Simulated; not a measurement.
One group Y is varied and pulled off as a radical: Y-SnCl3. Gas-phase values, no solvent. Each species was relaxed from one start; no search for lower structures was made at this level. In the def2 sets, heavy atoms carry core potentials. Strings in code marks are SMILES.

These are the program with CAM-B3LYP-D3(BJ)/def2-TZVP // PBE0-D3(BJ)/def2-SVP values and carry that method's errors. All candidates: neutral, multiplicity 1.

The dipole moment is 4.20 D and the HOMO is -9.68 eV. The HOMO–LUMO gap comes out as 8.49 eV.

Task: Which member has these values?
A. `C[CH](C)[Sn]([Cl])([Cl])[Cl]`
B. `C=[CH][Sn]([Cl])([Cl])[Cl]`
C. `C[CH2][Sn]([Cl])([Cl])[Cl]`
D. `FC(F)(F)[CH2][Sn]([Cl])([Cl])[Cl]`

Result: A, `C[CH](C)[Sn]([Cl])([Cl])[Cl]`. The others give `FC(F)(F)[CH2][Sn]([Cl])([Cl])[Cl]`: 2.33 D, -10.78 eV, 9.15 eV; `C[CH2][Sn]([Cl])([Cl])[Cl]`: 3.92 D, -10.02 eV, 8.82 eV; `C=[CH][Sn]([Cl])([Cl])[Cl]`: 3.68 D, -10.40 eV, 9.13 eV
